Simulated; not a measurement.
Species: the berkelium ion Bk91+. Configuration: [He] 2s2 2p2 (the NIST ground configuration).

All-electron calculation, Dirac Kohn-Sham, relativistic LDA (MacDonald-Vosko exchange, VWN5 correlation), spin-unpolarised, spherical densities, finite nucleus; open shells fill j = l - 1/2 first; Fermi nuclear charge, rms radius 5.82 fm (estimated from 0.836 A^(1/3) + 0.57 fm). Program: a radial shooting solver on a logarithmic mesh with Libxc functionals.

Energy parts (eV):
total: -442138.60
kinetic: 628061.98
electron-nucleus: -1083125.81
Hartree: 14868.37
exchange-correlation: -1943.14

Orbitals (lengths in bohr, moments of r in powers of bohr; <r^-3> diverges for s and p1/2):
| orbital | occ. | eigenvalue (eV) | <r^-3> |
|---|---|---|---|
| 1s1/2 | 2 | -142739.2 | - |
| 2s1/2 | 2 | -35703.39 | - |
| 2p1/2 | 2 | -35266.50 | - |
| 2p3/2 | 0 | -29988.35 | 46030 |

The highest occupied level is 2p1/2 at -35266 eV. The electron density at the nucleus is 8.888e+06 e/bohr^3. The density falls to 0.001 e/bohr^3 at r = 0.22 bohr.

The calculation behind this took 0.03 s (wall time) on one thread (processor not recorded).
